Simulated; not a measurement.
Reactions of AlClGeH$_{4}$, SMILES `[Cl][AlH][GeH3]`.

Program: an electronic-structure code. Geometries: PBE0-D4/def2-TZVP. ΔE: electronic, gas phase. CCSD(T)/CBS adds triple-zeta CCSD(T) − MP2 to the extrapolated MP2 energy (def2 sets, frozen cores). This one scheme is used for every species. DFT in def2-TZVPP. B3LYP here is the variant with VWN-RPA as its local correlation; programs differ in this. For Br, Ge outer-core shells are correlated without core-valence functions, which leaves a few kJ/mol of doubt a bond. Scalar relativity is left out up to krypton. One conformer a species, not always the lowest.

```json
{"reaction": "`[Cl][AlH][GeH3]` + `BOC(=C)N` → `[NH2][AlH][Cl]` + `BO[C](=C)[GeH3]`", "CCSD(T)/CBS(def2) (kJ/mol)": "?"}
{"reaction": "`[Cl][AlH][GeH3]` + `BNCC=C` → `C=C[CH2][AlH][Cl]` + `B[NH][GeH3]`", "CCSD(T)/CBS(def2) (kJ/mol)": "-39"}
{"reaction": "`[Cl][AlH][GeH3]` + `N[SiH3]` → `[SiH3][NH][AlH][Cl]` + GeH₄", "CCSD(T)/CBS(def2) (kJ/mol)": "-80"}
{"reaction": "`[Cl][AlH][GeH3]` + `[SiH3][SiH]1[SiH2]S1` → `[SiH3][AlH][GeH3]` + `Cl[SiH]1[SiH2]S1`", "CCSD(T)/CBS(def2) (kJ/mol)": "83"}
{"reaction": "`[Cl][AlH][GeH3]` + `O[Si](F)(Cl)Br` → `[F][Al]([Cl])[GeH3]` + `O[SiH](Cl)Br`", "CCSD(T)/CBS(def2) (kJ/mol)": "-50"}
{"reaction": "`[Cl][AlH][GeH3]` + `C#N` → `N#[C][GeH3]` + `[AlH2][Cl]`", "CCSD(T)/CBS(def2) (kJ/mol)": "?"}
{"reaction": "`[Cl][AlH][GeH3]` + `C=C1C=C1C` → `[CH3][AlH][GeH3]` + `C=C1C=C1Cl`", "CCSD(T)/CBS(def2) (kJ/mol)": "217"}
{"reaction": "`[Cl][AlH][GeH3]` + `O=CC[SiH](O)Cl` → `[Cl][Al]([Cl])[GeH3]` + `O=CC[SiH2]O`", "CCSD(T)/CBS(def2) (kJ/mol)": "-62"}
{"reaction": "`[Cl][AlH][GeH3]` + `BNC` → `B[N](C)[GeH3]` + `[AlH2][Cl]`", "CCSD(T)/CBS(def2) (kJ/mol)": "32"}
{"reaction": "`[Cl][AlH][GeH3]` + `F[SiH2]Cl` → `F[SiH2][AlH][GeH3]` + Cl₂", "CCSD(T)/CBS(def2) (kJ/mol)": "?"}
```

Task: Fill in the missing values. (Best estimate.)

Result: Computed: `[Cl][AlH][GeH3]` + `BOC(=C)N` → `[NH2][AlH][Cl]` + `BO[C](=C)[GeH3]`: -97.5 kJ/mol; `[Cl][AlH][GeH3]` + `C#N` → `N#[C][GeH3]` + `[AlH2][Cl]`: +6.8 kJ/mol; `[Cl][AlH][GeH3]` + `F[SiH2]Cl` → `F[SiH2][AlH][GeH3]` + Cl₂: +454.8 kJ/mol.

Largest T1 diagnostic: 0.014, for `BOC(=C)N`.

Wall-clock times of runs on species here (2 to 13 atoms): PBE0-D4/def2-TZVPP single point (30 runs), 0.3 to 13 s each on 2 to 4 threads; PBE0-D4/def2-TZVP relaxation (30 runs), 1.3 s to 3.8 min each on 2 to 4 threads, plus one NVIDIA H100 GPU for 2 of the runs; CCSD(T)/def2-TZVPP single point (29 runs), 0.6 s to 9.3 min each on 2 to 4 threads, plus one NVIDIA H100 GPU for 2 of the runs; PBE0-D4/def2-TZVP vibrational analysis (25 runs), 2.9 s to 7.1 min each on 2 to 4 threads, plus one NVIDIA H100 GPU for 2 of the runs. They ran on various AMD EPYC, Arm Neoverse and Intel Xeon processors (where recorded). Some hosts and some GPUs were shared, and the program was a development build.
